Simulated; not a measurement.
`CC[O][InH2]` → `C[CH2][InH][OH]`  (isomerisation)

Isolated molecules relaxed with PBE0-D4/def2-TZVP; ΔE leaves out vibrations. CCSD(T)/CBS adds triple-zeta CCSD(T) − MP2 to the extrapolated MP2 energy (def2 sets, frozen cores). Functionals use def2-TZVPP. Elements past krypton have def2 core potentials. For In outer-core shells are correlated without core-valence functions, which leaves a few kJ/mol of doubt a bond. Each species was taken in one conformer, which may not be the lowest.

`CC[O][InH2]`:

Cartesian coordinates in Å:
```
C -0.388 0.835 0.939
C -0.421 0.910 -0.572
O 0.126 -0.189 -1.240
In 0.880 -1.893 -0.556
H 0.638 0.746 1.311
H -0.825 1.737 1.376
H -0.957 -0.024 1.309
H -1.463 1.039 -0.900
H 0.116 1.814 -0.895
H 1.389 -2.808 -1.904
H 0.906 -2.168 1.132
```

`C[CH2][InH][OH]`:

Z-matrix (Å, degrees):
```
C
C 1 1.523
H 1 1.093 2 112.0
H 1 1.093 2 112.0 3 120.1
H 1 1.095 2 111.5 3 -120.0
In 2 2.159 1 115.7 3 -60.0
H 2 1.094 1 111.0 3 178.7
H 2 1.094 1 111.0 3 61.2
O 6 2.001 2 114.8 1 -179.8
H 6 1.713 2 134.8 1 0.2
H 9 0.959 6 113.6 2 0.0
```

```tsv
level	ΔE (kJ/mol)
r2SCAN0-D4	-55.6
revPBE	-63.8
```

(1) What does CCSD(T)/CBS give? (Estimate.)

Largest T1 diagnostic among the species: 0.016.

Answers

(1) The program gave: -65.9 kJ/mol. The listed levels differ from it by 10.3, 2.1 kJ/mol.

Leaving LDA and LC-ωPBE aside and taking each functional with its dispersion term where it has one, the values, not all of them listed here, spread over 19.0 kJ/mol, from PBE-QIDH to B97M-V. LDA lies +12.9 kJ/mol from PBE without D4. In def2-TZVPP, CCSD(T) changes the Hartree–Fock value by −17.1 kJ/mol (the triples alone add −1.1 kJ/mol) and MP2 changes it by −28.2 kJ/mol.

CCSD(T)/CBS has its own doubt, a few kJ/mol and more with outer-core shells, so smaller differences from it don't rank the levels.

Wall-clock times of runs on species here (11 atoms): PBE0-D4/def2-TZVPP single point (2 runs), 2.8 to 4.4 s each; r2SCAN0-D4/def2-TZVPP single point (2 runs), 2.4 to 7 s each; PBE0-D4/def2-TZVP relaxation (2 runs), 29 to 68 s each; PBE0-D4/def2-TZVP vibrational analysis (2 runs), 89 s to 5.3 min each. They ran on 2 to 4 threads of Intel Xeon Platinum 8559C (where recorded). Some hosts were shared with other jobs. The program was a development build.
